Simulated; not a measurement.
Species: Bk LXXXIX. Configuration: [He] 2s2 2p5 (the NIST ground configuration). All-electron calculation, scalar-relativistic Kohn-Sham, PBEsol, spin-polarised, spherical densities, finite nucleus; open shells are filled with parallel spins first (spin-orbit coupling, left out, can overturn this in heavy ions); Fermi nuclear charge, rms radius 5.82 fm (estimated from 0.836 A^(1/3) + 0.57 fm). Program: a radial shooting solver on a logarithmic mesh with Libxc functionals.

Local quantities along the radius. ELF = 1/(1 + alpha^2) is the electron localisation function; alpha = (tau - tau_W)/tau_unif compares the Pauli kinetic energy density with that of the uniform gas (summed over spins). tau is taken from the large components.

```
   r/bohr * ELF (the largest magnitude, 1, reaches the edge; | marks zero)
0.0009887 |                                                      *
 0.001188 |                                                      *
  0.00144 |                                                      *
 0.001731 |                                                      *
 0.002081 |                                                      *
 0.002501 |                                                      *
 0.003006 |                                                      *
 0.003642 |                                                      *
 0.004378 |                                                      *
 0.005263 |                                                      *
 0.006326 |                                                     *
 0.007604 |                                                    *
 0.009213 |                                                 *
  0.01107 |                                           *
  0.01331 |                               *
    0.016 |                    *
  0.01939 |               *
   0.0233 |                  *
  0.02801 |                            *
  0.03367 |                                      *
  0.04047 |                                            *
  0.04904 |                                               *
  0.05895 |                                              *
  0.07085 |                                            *
  0.08517 |                                     *
   0.1024 |                      *
    0.124 |      *
   0.1491 |*
   0.1792 *
```

On this mesh the ELF has minima near r = 0.019 bohr, which separate the shells, and maxima near 0.054 (0.87).

The calculation behind this took 0.09 s of wall time on one thread (processor not recorded).
